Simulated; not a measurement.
Species: C$_{2}$H$_{6}$N$_{2}$, SMILES `C=C(N)N` (charge 0, multiplicity 1).

Q: Give a relaxed geometry from the program with B3LYP-D3(BJ)/def2-TZVP.

A: This is not unique; one that fits is the end point of this relaxation, which kept the mirror symmetry of its start, with both NH$_{2}$ groups pyramidal towards the same side, and was not confirmed as a minimum by frequencies (other conformers can exist; outside a Z-matrix the atoms follow the SMILES, hydrogens last).
Z-matrix (Å, degrees):
```
C
C 1 1.3426
H 2 1.0796 1 120.95
H 2 1.0796 3 117.97 1 -175.91
N 1 1.3967 2 123.39 3 -174.73
H 5 1.0078 1 113.43 2 -17.89
H 5 1.0096 6 111.28 1 131.85
N 1 1.3967 2 123.39 3 -1.06
H 8 1.0078 1 113.43 2 17.89
H 8 1.0096 9 111.28 1 -131.85
```
